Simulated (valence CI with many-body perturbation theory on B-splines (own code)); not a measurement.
The numbers below are computed, except where a source is named.
**Lr98+: what the settings do**

Method: valence CI with perturbative core correlation (CI+MBPT): three valence electrons over a frozen Dirac-Fock core [He], radial functions for each j: 6 s, 6 p, 5 d, 3 f, 1 g, with the one-electron correlation potential Σ1, the two-electron term Σ2, the three-electron term Σ3, Breit, model QED; selected CI, second order for the rest, scaled by the run's own slope (own B-spline code, finite nucleus).

No measured spectrum was set against this ion. As an estimate, large intervals hold to a few tenths of a per cent, small ones and those within an open d or f shell to about a per cent.

The reference run has the lowest level (2s^2 2p1/2) J=1/2 and an ionisation energy of 42270.6 eV. Its largest variational space holds 3113 state functions.

Levels are named by their leading jj configuration (3d3/2^4 stands for four electrons in 3d with j = 3/2), which in mixed levels can hold well under half, so a name can repeat and another be missing. Letters in brackets count levels of one name in rising energy.

Changed runs:
A. scale of Σ1 1 → 0; hole-hole ladder in Σ2 on → off
B. size limit of the variational space 10000 → 1500; second order for the rest on → off
C. scale of Σ1 1 → 0; scale of Σ2 1 → 0; three-electron term on → off
D. scale of Σ1 1 → 2 (bad on purpose)

Excitation energies of the reference run in eV, and shifts in cm⁻¹:

```
                     Level  Reference      A        B       C      D
        (2s 2p1/2^2) J=1/2        492  +5486     +0.2   +9960  -5852
        (2s^2 2p3/2) J=3/2       7246  -5625      +22   -4350  +5592
(2s 2p1/2 2p3/2) J=3/2 [a]       7587   -237      +27   +2338   -197
    (2s 2p1/2 2p3/2) J=5/2       7627   -224      +18   +3249   -211
(2s 2p1/2 2p3/2) J=3/2 [b]       7756   -232      +30   +5068   -202
    (2s 2p1/2 2p3/2) J=1/2       7760   -230     +1.3   +5725   -204
     (2p1/2^2 2p3/2) J=3/2       8253  +5617      +32  +14781  -5945
        (2s 2p3/2^2) J=5/2      14856  -5945      +13   -2834  +5511
        (2s 2p3/2^2) J=1/2      15035  -5880     +0.8   -2067  +5523
        (2s 2p3/2^2) J=3/2      15037  -5950      +39    -348  +5516
     (2p1/2 2p3/2^2) J=3/2      15412    -35      +32   +7070   -400
     (2p1/2 2p3/2^2) J=5/2      15428    -30     +5.5   +6690   -404
    Ionisation energy (eV)    42270.6   -1.0  -0.0001    -0.7   +1.0
```

Run times: 5 timed runs behind this needed 2.6 to 5 s of wall time each (median 4.5 s), on one thread of Arm Neoverse V1. The hosts were shared, so the times are rough.
